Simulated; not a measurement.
Reactions of C₃H₇BO₂, SMILES `CCBC(=O)O`.

Calculated with an electronic-structure code (gas phase, PBE0-D4/def2-TZVP geometries, no zero-point term in ΔE). CBS: MP2 limit from def2 TZ/QZ plus the TZ coupled-cluster correction, frozen cores. This one scheme is used for every species. Functionals use def2-TZVPP. B3LYP here is the variant with VWN-RPA as its local correlation; programs differ in this. For Br, Se outer-core shells are correlated without core-valence functions, which leaves a few kJ/mol of doubt a bond. Scalar relativity is left out up to krypton. One conformer a species, not always the lowest.

```tsv
reaction	PBE0-D4 (kJ/mol)	B3LYP-D4 (kJ/mol)	HF/CBS(def2) (kJ/mol)
`CCBC(=O)O` + `BO` → `CCBBO` + `O=CO`	36	42	41
`CCBC(=O)O` + H₂Se → `CCB[SeH]` + `O=CO`	-80	-74	-74
`CCBC(=O)O` + `N=C=CO` → `CCN=C=CO` + `BC(=O)O`	62	58	51
`CCBC(=O)O` + HBr → `CCBr` + `BC(=O)O`	60	55	48
```

Q: Give the CCSD(T)/CBS values in the same order. (Best estimate.)

A: The calculation gave: 41, -82, 60, 56 kJ/mol.

Largest T1 diagnostic: 0.019, for `BC(=O)O`.

Wall times of runs on species here (2 to 13 atoms): PBE0-D4/def2-TZVPP single point (11 runs), 0.5 to 3.2 s each on 2 to 4 threads; PBE0-D4/def2-TZVP vibrational analysis (7 runs), 3.5 to 94 s each on 2 threads. They ran on various AMD EPYC and Arm Neoverse processors (where recorded). Some hosts were shared, and the program was a development build.
